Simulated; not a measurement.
Results of a calculation; reference values are marked as such.
The mercury ion Hg4+, configuration [Kr] 4d10 4f14 5s2 5p5 5d9 (not the ground configuration).

Level of theory: Dirac Kohn-Sham, RPBE, spin-unpolarised, spherical densities, finite nucleus; open shells fill j = l - 1/2 first; Fermi nuclear charge, rms radius 5.4648 fm (a radial shooting solver on a logarithmic mesh with Libxc functionals).

Energy parts (hartree):
part                       energy
total                 -19651.7361
kinetic                22655.7371
electron-nucleus      -49418.3973
Hartree                 7483.3278
exchange-correlation    -372.4037

Orbitals (lengths in bohr, moments of r in powers of bohr; <r^-3> diverges for s and p1/2; r(max) is where P^2 peaks):
| orbital | occ. | eigenvalue (hartree) | r(max) | <r^-3> |
|---|---|---|---|---|
| 1s1/2 | 2 | -3052.161 | 0.01022 | - |
| 2s1/2 | 2 | -542.1636 | 0.05936 | - |
| 2p1/2 | 2 | -520.3893 | 0.04362 | - |
| 2p3/2 | 4 | -448.8195 | 0.05111 | 21440 |
| 3s1/2 | 2 | -130.1482 | 0.1670 | - |
| 3p1/2 | 2 | -120.3081 | 0.1558 | - |
| 3p3/2 | 4 | -104.4548 | 0.1709 | 5010 |
| 3d3/2 | 4 | -88.11862 | 0.1330 | 876.4 |
| 3d5/2 | 6 | -84.72135 | 0.1372 | 723.1 |
| 4s1/2 | 2 | -30.14948 | 0.3762 | - |
| 4p1/2 | 2 | -25.92345 | 0.3742 | - |
| 4p3/2 | 4 | -22.09573 | 0.4053 | 1214 |
| 4d3/2 | 4 | -15.17776 | 0.3976 | 191.2 |
| 4d5/2 | 6 | -14.46369 | 0.4071 | 154.2 |
| 5s1/2 | 2 | -6.24226 | 0.8270 | - |
| 4f5/2 | 6 | -5.56045 | 0.3643 | 32.78 |
| 4f7/2 | 8 | -5.40593 | 0.3688 | 31.12 |
| 5p1/2 | 2 | -4.83435 | 0.8704 | - |
| 5p3/2 | 3 | -4.14293 | 0.9471 | 216.6 |
| 5d3/2 | 4 | -2.18704 | 1.110 | 22.89 |
| 5d5/2 | 5 | -2.10344 | 1.140 | 18.14 |

The highest occupied level is 5d5/2 at -57.237 eV. The density falls to 0.001 e/bohr^3 at r = 3.09 bohr. Summed over all electrons, <r^2> = 34.27 bohr^2, which gives a Langevin (diamagnetic) susceptibility term of -27.1 x 10^-6 cm^3/mol. The electron density at the nucleus is 2.326e+06 e/bohr^3.

The run behind this took 0.17 s of wall time on one thread (processor not recorded).
